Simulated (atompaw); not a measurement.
PBE PAW (atompaw) dataset for aluminium, scalar-relativistic all-electron reference.

aluminium (Al), PAW, made with atompaw 4.2.0.5 (PBE, scalar-relativistic). Core [Ne], reference 3s1.5 3p1.5. Waves: 3s (bound): rc 1.75 bohr; 3s channel at -0.25 Ry: rc 2.65 bohr; 3p (bound): rc 2.65 bohr; 3p channel at 0.45 Ry: rc 2.65 bohr. Local part: troulliermartins scheme with l = 2 at 0 Ry, radius 1.80 bohr. Core correction: smooth core density matched at 2.30 bohr. Augmentation charge: sinc compensation charge, radius 2.45 bohr; PAW radius 2.65 bohr; waves and projectors: custom polynom2 7 10 vanderbiltortho.

All-electron outer shells of the reference configuration (PBE, scalar-relativistic, ld1.x):

```
shell  level (eV)  outermost node (bohr)  outermost maximum (bohr)
   2s     -109.10                   0.16                      0.50
   2p      -70.57                      –                      0.43
   3s       -8.18                   0.80                      2.09
   3p       -3.04                   0.82                      2.61
```

Q: Does this generation succeed?

A: No. atompaw 4.2.0.5 stopped with "atompaw: The overlap operator has at least one negative eigenvalue!": the overlap operator built from these waves and projectors is not positive definite.

The atompaw run behind this lasted 1.6 s of wall time on one thread (processor not recorded).
